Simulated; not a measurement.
Reactions of CH7ClOSi2 (`CO[SiH]([SiH3])Cl`).

Calculated with an electronic-structure code (gas phase, PBE0-D4/def2-TZVP geometries, no zero-point term in ΔE). CBS: MP2 limit from def2 TZ/QZ plus the TZ coupled-cluster correction, frozen cores. This one scheme is used for every species. Functionals use def2-TZVPP. B3LYP here is the variant with VWN-RPA as its local correlation; programs differ in this. For As, Br, Ga, Ge outer-core shells are correlated without core-valence functions, which leaves a few kJ/mol of doubt a bond. Scalar relativity is left out up to krypton. One conformer a species, not always the lowest.

| reaction | B2PLYP (eV) | B3LYP-D4 (eV) |
| --- | --- | --- |
| `CO[SiH]([SiH3])Cl` + `[OH][GaH][F]` → `[F][GaH][O][SiH3]` + `CO[SiH2]Cl` | -1.17 | -1.09 |
| `CO[SiH]([SiH3])Cl` + CH₃NH₂ → `CN[SiH](Cl)OC` + SiH₄ | -0.83 | -0.80 |
| `CO[SiH]([SiH3])Cl` + `N[AsH2]` → `CO[Si](N)([SiH3])Cl` + arsine | -1.13 | -1.17 |
| `CO[SiH]([SiH3])Cl` + `S[CH2][ZnH]` → `CO[SiH]([SiH3])S` + `Cl[CH2][ZnH]` | 0.53 | 0.51 |
| `CO[SiH]([SiH3])Cl` + `CCC(C)O` → `CCC(O)CC` + `O[SiH]([SiH3])Cl` | -0.48 | -0.44 |
| `CO[SiH]([SiH3])Cl` + `N[SiH](N)Cl` → `N[SiH](Cl)N[SiH3]` + `CO[SiH2]Cl` | -0.59 | -0.55 |
| `CO[SiH]([SiH3])Cl` + `COB(N)O` → `COB(N)O[SiH3]` + `CO[SiH2]Cl` | -1.00 | -0.94 |
| `CO[SiH]([SiH3])Cl` + `C[S][GeH2][OH]` → `CO[Si](O)([SiH3])Cl` + `C[S][GeH3]` | -0.84 | -0.88 |
| `CO[SiH]([SiH3])Cl` + `C=C(N)Br` → `C=C(Br)N[SiH3]` + `CO[SiH2]Cl` | -0.57 | -0.52 |
| `CO[SiH]([SiH3])Cl` + `FCS` → `FC([SiH3])S` + `CO[SiH2]Cl` | 0.13 | 0.16 |

Question: Give the CCSD(T)/CBS values in the same order. (An estimate is asked.)

Answer: Computed: -1.11, -0.81, -1.19, 0.53, -0.53, -0.59, -0.95, -0.87, -0.56, 0.13 eV.

Largest T1 diagnostic: 0.015, for `[OH][GaH][F]`.

Wall times of runs on species here (4 to 18 atoms): PBE0-D4/def2-TZVPP single point (27 runs), 0.35 to 14 s each on 2 to 4 threads, plus one NVIDIA H100 GPU for 5 of the runs; PBE0-D4/def2-TZVP vibrational analysis (19 runs), 4.7 s to 10 min each on 2 to 4 threads, plus one NVIDIA H100 GPU for one of the runs. They ran on various AMD EPYC, Arm Neoverse and Intel Xeon processors (where recorded). Some hosts and some GPUs were shared, and the program was a development build.
